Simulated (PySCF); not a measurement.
Screening by computed properties: pick the candidate that meets the target.

Each SMILES stands for a single optimised conformer of the isolated species, non-relativistic unless stated. Electronic properties by PySCF.

Dipoles, sizes and rotational constants follow the conformer. The torsions of the flexible species, by atom-mapped SMILES:
- `[O:1]=[C:2]([OH:3])[C:4]1=[CH:5][CH:6]=[CH:7][CH2:8][CH:9]=[CH:10]1`: O1–C2–C4–C5 8°, H–O3–C2–O1 0°
- `[F:1][CH2:2][C@@H:3]([SiH3:4])[CH2:5][SiH3:6]`: F1–C2–C3–Si4 172°, C2–C3–C5–Si6 58°
- `[CH3:1][CH2:2][SiH2:3][C@@H:4]([F:5])[SiH3:6]`: C1–C2–Si3–C4 172°, C2–Si3–C4–F5 -60°
- `[CH3:1][O:2][c:3]1[cH:4][cH:5][c:6]([CH:7]=[O:8])[cH:9][cH:10]1`: C1–O2–C3–C4 -1°, C5–C6–C7–O8 0°
- `[CH3:1][C@H:2]([F:3])[CH:4]([SiH3:5])[SiH3:6]`: C1–C2–C4–Si5 77°
- `[CH3:1][SiH2:2][C@H:3]([F:4])[CH2:5][SiH3:6]`: C1–Si2–C3–F4 57°, Si2–C3–C5–Si6 165°
- `[O:1]=[C:2]([OH:3])[CH2:4][c:5]1[cH:6][cH:7][cH:8][cH:9][cH:10]1`: O1–C2–C4–C5 -89°, C2–C4–C5–C6 80°, H–O3–C2–O1 2°

(1) Wanted: dipole moment below 1.7 D (B3LYP/def2-SVPD) and HOMO–LUMO gap below 8 eV (B3LYP/def2-SVPD), at PBE0-D3(BJ)/def2-SVP geometries. Which candidate meets both?
A. `O=C(O)C1=CC=CCC=C1`
B. `CC[SiH2][C@@H](F)[SiH3]`
C. `C1CS[SiH2]S1`
D. `C#CCC#CC#N`
E. `FC[C@@H]([SiH3])C[SiH3]`
F. `COc1ccc(C=O)cc1`

(2) Wanted: HOMO energy below -8.2 eV (B3LYP/def2-SVPD) and smallest rotational constant above 0.9 GHz (PBE0-D3(BJ)/def2-SVP), at PBE0-D3(BJ)/def2-SVP geometries. Which candidate meets both?
A. `FC[C@@H]([SiH3])C[SiH3]`
B. `[SiH2]1SCCS1`
C. `O=C(O)C1=CC=CCC=C1`
D. `COc1ccc(C=O)cc1`
E. `C[C@H](F)C([SiH3])[SiH3]`

(3) Wanted: electronic spatial extent ⟨r²⟩ about the centre of nuclear charge between 1100 bohr² and 1500 bohr² (B3LYP/def2-SVPD) and vertical ionisation energy above 9.97 eV (ΔSCF B3LYP/def2-SVPD), at PBE0-D3(BJ)/def2-SVP geometries. Which candidate meets both?
A. `[SiH3][C@@H](C[SiH3])CF`
B. `S1CCS[SiH2]1`
C. `CC[SiH2][C@@H](F)[SiH3]`
D. `C[SiH2][C@H](F)C[SiH3]`
E. `C[C@H](F)C([SiH3])[SiH3]`
F. `c1cc(OC)ccc1C=O`

(4) Wanted: lowest triplet excitation (Tamm–Dancoff) between 3.7 eV and 6 eV (TDA B3LYP/def2-SVPD) and static isotropic polarisability above 92 au (B3LYP/def2-SVPD), at PBE0-D3(BJ)/def2-SVP geometries. Which candidate meets both?
A. `C1CS[SiH2]S1`
B. `C[C@H](F)C([SiH3])[SiH3]`
C. `C([SiH3])[C@H]([SiH3])CF`
D. `COc1ccc(C=O)cc1`
E. `O=C(O)Cc1ccccc1`

## Answers

(1) C. Computed values:
```csv
species,dipole moment,HOMO–LUMO gap
CC[SiH2][C@@H](F)[SiH3],1.27 D,8.09 eV
C1CS[SiH2]S1,1.48 D,6.20 eV
FC[C@@H]([SiH3])C[SiH3],1.87 D,7.86 eV
O=C(O)C1=CC=CCC=C1,2.44 D,4.52 eV
COc1ccc(C=O)cc1,4.23 D,4.89 eV
C#CCC#CC#N,4.85 D,6.43 eV
```

(2) E. Computed values:
```csv
species,HOMO energy,smallest rotational constant
C[C@H](F)C([SiH3])[SiH3],-8.49 eV,1.236 GHz
FC[C@@H]([SiH3])C[SiH3],-7.94 eV,0.973 GHz
[SiH2]1SCCS1,-6.91 eV,1.575 GHz
COc1ccc(C=O)cc1,-6.75 eV,0.617 GHz
O=C(O)C1=CC=CCC=C1,-6.62 eV,0.761 GHz
```

(3) C. Computed values:
```csv
species,electronic spatial extent ⟨r²⟩ about the centre of nuclear charge,vertical ionisation energy
S1CCS[SiH2]1,778 bohr²,9.00 eV
C[C@H](F)C([SiH3])[SiH3],1056 bohr²,10.46 eV
[SiH3][C@@H](C[SiH3])CF,1219 bohr²,9.92 eV
CC[SiH2][C@@H](F)[SiH3],1255 bohr²,10.02 eV
C[SiH2][C@H](F)C[SiH3],1280 bohr²,9.80 eV
c1cc(OC)ccc1C=O,1752 bohr²,8.63 eV
```

(4) E. Computed values:
| species | lowest triplet excitation (Tamm–Dancoff) | static isotropic polarisability |
| --- | --- | --- |
| COc1ccc(C=O)cc1 | 3.30 eV | 107.7 au |
| O=C(O)Cc1ccccc1 | 4.06 eV | 99.1 au |
| C1CS[SiH2]S1 | 4.76 eV | 89.8 au |
| C([SiH3])[C@H]([SiH3])CF | 6.75 eV | 95.7 au |
| C[C@H](F)C([SiH3])[SiH3] | 7.29 eV | 93.4 au |

Wall time of the runs: PBE0-D3(BJ)/def2-SVP geometry optimisation (5 runs, 11 to 18 atoms), 20 s to 2.7 min each; TDDFT B3LYP/def2-SVPD (9 runs, 10 to 18 atoms), 24 s to 14 min each. They ran on one thread of Arm Neoverse V2 (where recorded). The times give a sense of scale, and aren't a controlled comparison. Some hosts were shared with other jobs.
